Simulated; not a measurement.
Problem. Coherent X-ray form factor from a spherical all-electron density. Calculated with a radial shooting solver on a logarithmic mesh with Libxc functionals: non-relativistic Kohn-Sham, LB94 model potential, spin-polarised, spherical densities, point nucleus.

sin(theta)/lambda (1/angstrom)  f0 (electrons)
0.05                                    61.894
0.1                                     61.577
0.15                                    61.055
0.2                                     60.336
0.25                                    59.434
0.3                                     58.364
0.4                                     55.785
0.5                                     52.753
0.6                                     49.425
0.8                                     42.465
1                                       35.834
1.25                                    28.775
1.5                                     23.367
2                                       16.820

The species is in the configuration that NIST lists as its ground one. Which atom or ion scatters so?

Solution. The neptunium ion Np31+, [Kr] 4d10 4f14 5s2. Extrapolating in s^2 from the first two rows gives f0(0) = 62.0, near the electron count 62; among species with that count, the fall with angle is slower the higher Z, and the table is that of Z = 93.

The run behind this took 0.39 s on one thread (processor not recorded).
